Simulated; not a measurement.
Exchange energies: the exact (Fock) value of the Kohn-Sham orbitals and density-functional approximations, as 100 (|E| - |E exact|)/|E exact|, negative where the magnitude is too small. Species: Mg [Ne] 3s2; Mo19+ [Ar] 3d5; Cs [Xe] 6s1; Cd [Kr] 4d10 5s2; Rg [Rn] 5f14 6d10 7s1. Method: non-relativistic Kohn-Sham, PBE, spin-polarised, spherical densities, point nucleus; computed with a radial shooting solver on a logarithmic mesh with Libxc functionals. Every spin shell is full or empty, so the densities are truly spherical. Functionals are evaluated on that one density, not self-consistently.

\begin{tabular}{lrrrrr}
functional & Mg & Mo19+ & Cs & Cd & Rg \\ \hline
exact (hartree) & -15.9554 & -100.108 & -184.037 & -148.776 & -586.915 \\
LDA & -8.53 & -6.10 & -4.69 & -4.89 & -3.29 \\
B88 & +0.16 & -0.08 & +0.01 & +0.06 & +0.02 \\
PBEsol & -3.58 & -2.82 & -2.21 & -2.26 & -1.60 \\
PW86 & +0.83 & -0.12 & -0.24 & -0.13 & -0.52 \\
WC & -1.60 & -1.24 & -0.84 & -0.84 & -0.56 \\
SOGGA & -3.63 & -2.85 & -2.22 & -2.27 & -1.60 \\
B86b & +0.30 & -0.11 & -0.02 & +0.04 & -0.05 \\
G96 & +0.18 & +0.21 & +0.34 & +0.38 & +0.45 \\
TPSS & +0.46 & -0.21 & -0.33 & -0.23 & -0.52 \\
revTPSS & -0.16 & -0.91 & -0.94 & -0.88 & -0.90 \\
Tao-Mo & +0.19 & -0.74 & -0.83 & -0.76 & -0.84 \\
MVS & -0.10 & -0.11 & +0.05 & +0.09 & +0.01 \\
\end{tabular}

Time and hardware: 5 timed runs behind this took 0.14 to 0.41 s of wall time each (median 0.24 s), on one thread (processor not recorded).
